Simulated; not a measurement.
Input (RI-MP2/def2-TZVPPD):
A basis named .json is the Basis Set Exchange file of that set.

Input:
```yaml
crystal:
  periodic: [false, false, false]
  atoms:
    - {symbol: Li, position_ang: [-0.00000000, -0.00000000, -2.26434073]}
    - {symbol: I, position_ang: [0.00000000, 0.00000000, 0.12817023]}
basis:
  gaussian:
    orbitals: def2-TZVPPD.json
    fitting: {mean_field: def2-universal-jkfit, correlation: def2-TZVPPD-RIFIT.json}
total_charge: 1
magnetization: {spin_polarized: true, initial_magnetization: 1}
correlation: {method: mp2, electrons: outside_noble_gas}
```

Output:

```
Functional definition: HF
integrals: 0.02 GiB planned
269 factors; integrals over basis functions are off by at most 2.9e0 eV
258 factors; integrals over basis functions are off by at most 6.7e-1 eV
mean field: 0.12 GiB planned
mean field evaluation 1: about -8269.2871 eV, gradient 1.1e1 eV
mean field evaluation 2: about -8269.7725 eV, gradient 4.5e0 eV
mean field evaluation 4: about -8269.8290 eV, gradient 2.5e-1 eV
mean field evaluation 8: about -8269.8265 eV, gradient 5.0e-1 eV
mean field evaluation 16: about -8269.0801 eV, gradient 8.2e-1 eV
mean field evaluation 32: about -8269.0110 eV, gradient 5.9e-1 eV
mean field -8269.82966942 eV, -303.9106348592 hartree, gradient 8.5e-7 eV, S^2 0.759783; 9 other end points of the search recorded, 0 dependent functions left out
10 core orbitals not correlated
reference -8269.82966942 eV, -303.9106348592 hartree; 4, 3 occupied and 67, 68 virtual orbitals, 258 factors
second order -3.09842183 eV of doubles, -0.00000000 eV of singles
Total energy: -8272.92809125 eV, -304.0244997613 hartree
```

This state (charge 1, doublet) is run at the relaxed geometry of the species with charge 0 and multiplicity 1.
